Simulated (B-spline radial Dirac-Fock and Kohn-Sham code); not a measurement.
Model: Dirac-Fock energy differences between relaxed states, corrected for Breit and QED terms. Program: an atomic code on a B-spline grid. Free neutral atoms.

Q: Order these X-ray lines by photon energy, lowest first.
A. Md Lγ1
B. Gd Kα1
C. Yb Kβ1
D. I Kβ3
E. Re Kα1
F. Tb Kα2

A: A (26328.2 eV), D (32233.7 eV), B (42993.5 eV), F (43741.8 eV), C (59373.9 eV), E (61136.6 eV).

Values without a named source are computed, but for edge energies of neutral atoms, which are taken from tables.
